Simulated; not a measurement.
## Relaxing a trial structure of CH5AlFSn+

The starting geometry of this gas-phase singlet was optimised with GFN2-xTB.

```yaml
atoms:
  - { symbol: C, position_ang: [-1.4922, -0.6265, -1.2219] }
  - { symbol: Al, position_ang: [-0.5097, 0.1923, 0.2582] }
  - { symbol: F, position_ang: [-1.2071, 1.5454, 1.1168] }
  - { symbol: Sn, position_ang: [0.8139, 1.6802, 2.6118] }
  - { symbol: H, position_ang: [-2.4685, -0.1308, -1.3179] }
  - { symbol: H, position_ang: [0.1134, -0.5125, 1.8050] }
  - { symbol: H, position_ang: [1.1278, 0.9705, 0.3000] }
  - { symbol: H, position_ang: [-1.6697, -1.6942, -1.0682] }
  - { symbol: H, position_ang: [-0.9662, -0.5187, -2.1754] }
```

Predict what becomes of its bonds when it is optimised with r2SCAN-D4/def2-SVP.

New bonds form, giving a structure with F3 bridging Al2 and Sn4, H6 bridging Al2 and Sn4, H7 bridging Sn4 and Al2, given below by its coordinates. Contacts that close: Al2–Sn4 (3.08 → 2.69 Å), Sn4–H6 (2.44 → 1.97 Å), Sn4–H7 (2.44 → 1.97 Å).

The energy falls by 1.17 eV over 30 steps:

```csv
step,E − E(last) (eV)
1,1.165
4,0.047
7,0.010
11,0.010
14,0.008
17,0.005
20,0.003
24,0.000
27,0.000
30,0.000
```

Final geometry (Å):

```yaml
atoms:
  - { symbol: C, position_ang: [-1.4539, -0.6135, -1.1847] }
  - { symbol: Al, position_ang: [-0.6107, 0.3193, 0.2511] }
  - { symbol: F, position_ang: [-0.8640, 1.9265, 0.9220] }
  - { symbol: Sn, position_ang: [0.8256, 1.2648, 2.3230] }
  - { symbol: H, position_ang: [-2.5337, -0.7252, -0.9919] }
  - { symbol: H, position_ang: [-0.4061, -0.2211, 1.9477] }
  - { symbol: H, position_ang: [1.1380, 0.6329, 0.4872] }
  - { symbol: H, position_ang: [-1.0215, -1.6182, -1.3156] }
  - { symbol: H, position_ang: [-1.3319, -0.0597, -2.1303] }
```

Frequencies at the end are all real (lowest 65 cm⁻¹). Atoms past krypton carry core potentials, without spin–orbit terms. Run with an electronic-structure code, 2.3 min on 2 threads of Intel(R) Xeon(R) Processor @ 2.50GHz (Skylake/Cascade Lake), on a shared host.
